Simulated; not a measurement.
A set of 12 reactions (carbene extrusion), with CCSD(T)/CBS values in kJ/mol:

| reaction | ΔE |
| --- | --- |
| `[Cl][GaH][CH2][GeH3]` → `[CH2]` (triplet) + `[Cl][GaH][GeH3]` | 433.7 |
| `CCCCC(C)Cl` → `CCCCCCl` + `[CH2]` (triplet) | 446.4 |
| `COC[SiH2]C` → `CO[SiH2]C` + `[CH2]` (triplet) | 282.0 |
| `CCC(N)O` → `[CH2]` (triplet) + `CC(N)O` | 435.1 |
| `C[CH](F)[GaH2]` → `[CH]F` + `[CH3][GaH2]` | 345.3 |
| `O[CH](F)[GeH3]` → `[CH]F` + `[OH][GeH3]` | 297.7 |
| `CC[SiH](F)S` → `[CH2]` (triplet) + `C[SiH](F)S` | 424.5 |
| `CB[SiH](C)S` → `[CH2]` (triplet) + `CB[SiH2]S` | 475.9 |
| `COC(=N)Br` → `[CH2]` (triplet) + `N=C(O)Br` | 399.1 |
| `C/C=C\[SiH2]Cl` → `C=C[SiH2]Cl` + `[CH2]` (triplet) | 444.3 |
| `CC(C)(C)[CH2][Ge]([F])([F])[F]` → `C[C](C)(C)[Ge]([F])([F])[F]` + `[CH2]` (triplet) | 446.4 |
| `CB[SiH](C)S` → `[CH2]` (triplet) + `B[SiH](C)S` | 486.2 |

Calculated with an electronic-structure code (gas phase, PBE0-D4/def2-TZVP geometries, no zero-point term in ΔE). CCSD(T)/CBS adds triple-zeta CCSD(T) − MP2 to the extrapolated MP2 energy (def2 sets, frozen cores). This one scheme is used for every species. Functionals use def2-TZVPP. B3LYP here is the variant with VWN-RPA as its local correlation; programs differ in this. Triplets are unrestricted, without spin–orbit coupling. For Br, Ga, Ge outer-core shells are correlated without core-valence functions, which leaves a few kJ/mol of doubt a bond. Scalar relativity is left out up to krypton. One conformer a species, not always the lowest. Close contacts that the SMILES don't draw, and that count in the energies: S···B 2.12 Å in `CB[SiH](C)S`.

(1) Give the mean, mean absolute and largest difference (level minus CCSD(T)/CBS, kJ/mol) for: PBE-D4, r2SCAN-D4, r2SCAN0-D4, CAM-B3LYP-D4, ωB97X-V, ωB97M-V, r2SCAN, B3LYP, r2SCANh, MP2/def2-SVP, CCSD/def2-SVP, SCS-MP2/def2-TZVPP, MP2/CBS(def2), CCSD/CBS(def2). (Estimate.)

The largest T1 diagnostic in the set is 0.018, for `[CH]F` (customary mark 0.02).

CCSD(T)/CBS is a level of theory with its own doubt, and the functionals carry their triple-zeta basis error, so these figures describe this set and don't rank the functionals.

Answers

(1) The calculation gave: 
```csv
level,mean,mean absolute,largest
PBE-D4,12.8,14.4,33.5
r2SCAN-D4,-13.1,21.0,-32.4
r2SCAN0-D4,-17.1,25.6,-36.0
CAM-B3LYP-D4,-2.7,6.2,-13.2
ωB97X-V,9.2,9.2,16.8
ωB97M-V,2.5,3.7,7.8
r2SCAN,-15.2,22.6,-34.6
B3LYP,-19.3,19.3,-33.5
r2SCANh,-17.1,24.7,-36.3
MP2/def2-SVP,0.0,8.6,25.1
CCSD/def2-SVP,-21.4,21.9,-38.7
SCS-MP2/def2-TZVPP,1.0,2.4,5.0
MP2/CBS(def2),16.4,16.4,25.0
CCSD/CBS(def2),-12.2,12.2,-21.4
```

Wall times of runs on species here (3 to 20 atoms): PBE-D4/def2-TZVPP single point (25 runs), 0.4 to 13 s each on 2 to 4 threads, plus one NVIDIA H100 GPU for 4 of the runs; B3LYP-D4/def2-TZVPP single point (25 runs), 0.55 to 13 s each on 2 to 4 threads, plus one NVIDIA H100 GPU for 4 of the runs; B97M-V/def2-TZVPP single point (25 runs), 1.1 to 23 s each on 2 to 4 threads, plus one NVIDIA H100 GPU for 4 of the runs; PBE0-D4/def2-TZVP vibrational analysis (21 runs), 1.9 s to 5.8 min each on 2 to 4 threads. They ran on various AMD EPYC, Arm Neoverse and Intel Xeon processors (where recorded). Some hosts and some GPUs were shared, and the program was a development build.
